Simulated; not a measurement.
The numbers below are computed, except where a source is named.
Db6+, configuration [Rn] 5f13 (the NIST ground configuration).

Code: a radial shooting solver on a logarithmic mesh with Libxc functionals. Model: scalar-relativistic Kohn-Sham, LDA (Slater exchange, Perdew-Wang correlation), spin-polarised, spherical densities, point nucleus; open shells are filled with parallel spins first (spin-orbit coupling, left out, can overturn this in heavy ions).

Energy parts (hartree):
total: -39492.7937
kinetic: 50174.3344
electron-nucleus: -103155.8866
Hartree: 14071.6916
exchange-correlation: -582.9331

Orbitals (lengths in bohr, moments of r in powers of bohr; r(max) is where P^2 peaks):
orbital  occ.  eigenvalue (hartree)    r(max)
1s up       1             -5965.686  0.006172
1s down     1             -5965.686  0.006172
2s up       1             -1179.696   0.03866
2s down     1             -1179.695   0.03866
2p up       3             -921.3315   0.03477
2p down     3             -921.3309   0.03477
3s up       1             -312.0444    0.1109
3s down     1             -312.0373    0.1109
3p up       3             -242.4923    0.1176
3p down     3             -242.4846    0.1176
3d up       5             -195.1265   0.09689
3d down     5             -195.1201   0.09689
4s up       1             -87.58636    0.2458
4s down     1             -87.58107    0.2458
4p up       3             -65.05326    0.2704
4p down     3             -65.04837    0.2704
4d up       5             -47.01414    0.2729
4d down     5             -47.00873    0.2729
4f up       7             -29.36197    0.2314
4f down     7             -29.35455    0.2314
5s up       1             -23.16413    0.4947
5s down     1             -23.14410    0.4946
5p up       3             -15.80240    0.5601
5p down     3             -15.77833    0.5600
5d up       5              -9.44197    0.6203
5d down     5              -9.41611    0.6202
5f up       7              -3.59823    0.7172
5f down     6              -3.57392    0.7172
6s up       1              -5.78580     1.011
6s down     1              -5.76650     1.011
6p up       3              -3.92355     1.220
6p down     3              -3.91032     1.221

The highest occupied level is 5f down at -97.251 eV. Summed over all electrons, <r^2> = 37.32 bohr^2, which gives a Langevin (diamagnetic) susceptibility term of -29.6 x 10^-6 cm^3/mol.

Cost: the calculation behind this needed 0.36 s on one thread (processor not recorded).
